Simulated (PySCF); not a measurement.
Several orderings of computed values.

Each SMILES stands for a single optimised conformer of the isolated species, non-relativistic unless stated. Electronic properties by PySCF.

Dipoles, sizes and rotational constants follow the conformer. The torsions of the flexible species, by atom-mapped SMILES:
- `[CH3:1][CH:2]([CH3:3])[C@H:4]([CH3:5])[C:6](=[O:7])[OH:8]`: C1–C2–C4–C5 -172°, C2–C4–C6–O7 86°, H–O8–C6–C4 178°
- `[CH2:1]=[CH:2][CH2:3][SiH2:4][F:5]`: C1–C2–C3–Si4 -97°, C2–C3–Si4–F5 -173°
- `[CH2:1]=[CH:2][C@H:3]([F:4])[SiH3:5]`: C1–C2–C3–F4 -142°
- `[CH2:1]=[CH:2][SiH2:3][CH2:4][F:5]`: C1–C2–Si3–C4 123°, C2–Si3–C4–F5 60°
- `[CH3:1][CH2:2][CH2:3][SH:4]`: C1–C2–C3–S4 -177°, H–S4–C3–C2 -64°
- `[CH3:1][C:2](=[O:3])[O:4][CH2:5][CH:6]([CH3:7])[CH3:8]`: C1–C2–O4–C5 -178°, C2–O4–C5–C6 85°, O4–C5–C6–C7 58°
- `[F:1][CH2:2][CH:3]=[C:4]([F:5])[F:6]`: F1–C2–C3–C4 113°
- `[CH2:1]=[C:2]([F:3])[CH:4]([F:5])[F:6]`: C1–C2–C4–F5 54°

(1) Rank by smallest rotational constant, lowest first (PBE0-D3(BJ)/def2-SVP).
A. `C=CC[SiH2]F`
B. `[SiH3][C@H](C=C)F`
C. `F/C=C\F`
D. `C[Si@@H]1C[C@H]1F`
E. `CC(C)[C@H](C)C(=O)O`

(2) Give the two extremes of that set in cm⁻¹.

(3) Rank by electronic spatial extent ⟨r²⟩ about the centre of nuclear charge, highest first (CAM-B3LYP/def2-SVPD at PBE0-D3(BJ)/def2-SVP geometries).
A. `CCCS` (C3H8S)
B. `C=CC[SiH2]F` (C3H7FSi)
C. `C[SiH2][SiH3]` (CH8Si2)
D. `C=C[SiH2]CF` (C3H7FSi)
E. `C[Si@@H]1C[C@H]1F` (C3H7FSi)

(4) Give the two extremes of that set in Å².

(5) Rank by HOMO energy, lowest first (CAM-B3LYP/def2-SVPD at PBE0-D3(BJ)/def2-SVP geometries).
A. `C=CC[SiH2]F`
B. `C[C@H](C(=O)O)C(C)C`
C. `C[SiH2][SiH3]`
D. `F/C=C\F`
E. `C=C[C@H](F)[SiH3]`

(6) Give the two extremes of that set in hartree.

(7) Rank by lowest triplet excitation (Tamm–Dancoff), lowest first (TDA CAM-B3LYP/def2-SVPD at PBE0-D3(BJ)/def2-SVP geometries).
A. `C=C[C@H](F)[SiH3]`
B. `C[SiH2][SiH3]`
C. `F[SiH]1CCC1`
D. `CC(=O)OCC(C)C`
E. `FCC=C(F)F`
F. `C[Si@@H]1C[C@H]1F`

(8) By how much do the two ends of that ranking differ?

(9) Rank by lowest singlet excitation, lowest first (TDDFT CAM-B3LYP/def2-SVPD at PBE0-D3(BJ)/def2-SVP geometries).
A. `CC(C)[C@H](C)C(=O)O` (C6H12O2)
B. `C=C[C@H](F)[SiH3]` (C3H7FSi)
C. `C=C[SiH2]CF` (C3H7FSi)
D. `CCCS` (C3H8S)

(10) Rank by vertical ionisation energy, highest first (ΔSCF CAM-B3LYP/def2-SVPD at PBE0-D3(BJ)/def2-SVP geometries).
A. `FCC=C(F)F` (C3H3F3)
B. `C=CC[SiH2]F` (C3H7FSi)
C. `CCCS` (C3H8S)
D. `C[SiH2][SiH3]` (CH8Si2)
E. `C=C[C@H](F)[SiH3]` (C3H7FSi)
F. `C[Si@@H]1C[C@H]1F` (C3H7FSi)
G. `F/C=C\F` (C2H2F2)
H. `C=C(F)C(F)F` (C3H3F3)

(11) Give the two extremes of that set in kJ/mol.

## Answers

(1) E (1.440 GHz), A (1.672 GHz), B (1.989 GHz), D (2.148 GHz), C (4.584 GHz).

(2) `CC(C)[C@H](C)C(=O)O`: 0.0480 cm⁻¹; `F/C=C\F`: 0.1529 cm⁻¹.

(3) B (719 bohr²), D (692 bohr²), E (612 bohr²), A (567 bohr²), C (510 bohr²).

(4) `C[SiH2][SiH3]`: 143 Å²; `C=CC[SiH2]F`: 201 Å².

(5) B (-9.52 eV), C (-9.32 eV), D (-9.10 eV), E (-8.93 eV), A (-8.78 eV).

(6) `CC(C)[C@H](C)C(=O)O`: -0.350 Eh; `C=CC[SiH2]F`: -0.323 Eh.

(7) A (4.16 eV), E (4.52 eV), F (5.32 eV), D (5.44 eV), B (6.37 eV), C (7.10 eV).

(8) By 2.94 eV, between `F[SiH]1CCC1` and `C=C[C@H](F)[SiH3]`.

(9) D (5.48 eV), A (5.84 eV), B (6.60 eV), C (6.74 eV).

(10) H (10.78 eV), A (10.55 eV), G (10.44 eV), D (10.16 eV), E (9.76 eV), B (9.65 eV), C (9.23 eV), F (9.01 eV).

(11) `C[Si@@H]1C[C@H]1F`: 869 kJ/mol; `C=C(F)C(F)F`: 1040 kJ/mol.

Wall times with 6 to 20 atoms in the input: PBE0-D3(BJ)/def2-SVP geometry optimisation (5 runs), 9.2 s to 1.9 min each; TDDFT CAM-B3LYP/def2-SVPD (12 runs), 8.2 s to 5.2 min each. They ran on one thread of Arm Neoverse N1 or Arm Neoverse V1 (where recorded). This isn't a like-for-like benchmark. Some hosts were shared with other jobs, which can slow a run.
